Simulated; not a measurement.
Results of a calculation; reference values are marked as such.
Species: Fr. Configuration: [Hg] 6p5.5 7s1 7p0.5 (fractional occupations, a model configuration).

Code: a radial shooting solver on a logarithmic mesh with Libxc functionals. Model: Dirac Kohn-Sham, LDA (Slater exchange, VWN5 correlation), spin-unpolarised, spherical densities, point nucleus; open shells are shared between the two j in proportion to 2j + 1.

Energy parts (eV):
| part | energy |
|---|---|
| total | -661670.70 |
| kinetic | 789298.07 |
| electron-nucleus | -1690209.16 |
| Hartree | 250674.89 |
| exchange-correlation | -11434.50 |

Orbitals (lengths in bohr, moments of r in powers of bohr; r(90%) holds 90 % of the orbital's charge):
orbital,occ.,eigenvalue (eV),r(90%)
1s1/2,2,-101137.6,0.0273
2s1/2,2,-18486.52,0.0969
2p1/2,2,-17794.42,0.0843
2p3/2,4,-14887.21,0.0970
3s1/2,2,-4560.762,0.236
3p1/2,2,-4246.826,0.228
3p3/2,4,-3587.247,0.251
3d3/2,4,-3079.497,0.226
3d5/2,6,-2942.008,0.233
4s1/2,2,-1104.377,0.502
4p1/2,2,-965.6611,0.507
4p3/2,4,-798.5386,0.557
4d3/2,4,-574.5826,0.572
4d5/2,6,-543.4977,0.588
4f5/2,6,-250.3873,0.618
4f7/2,8,-242.7635,0.626
5s1/2,2,-223.7021,1.06
5p1/2,2,-172.6555,1.13
5p3/2,4,-136.5731,1.25
5d3/2,4,-63.0828,1.50
5d5/2,6,-58.0847,1.55
6s1/2,2,-30.9892,2.51
6p1/2,1.83333,-18.0662,2.95
6p3/2,3.66667,-13.2519,3.38
6d3/2,0,-1.3497,7.76
6d5/2,0,-1.1877,8.28
7s1/2,1,-3.2322,7.38
7p1/2,0.166667,-1.4428,10.1
7p3/2,0.333333,-1.1250,11.3

The highest occupied level is 7p3/2 at -1.125 eV. The configuration is held as typed, so some empty levels lie below it. Summed over all electrons, <r^2> = 121.2 bohr^2, which gives a Langevin (diamagnetic) susceptibility term of -96 x 10^-6 cm^3/mol. The density falls to 0.001 e/bohr^3 at r = 5.16 bohr.

The run behind this took 0.29 s of wall time on one thread (processor not recorded).
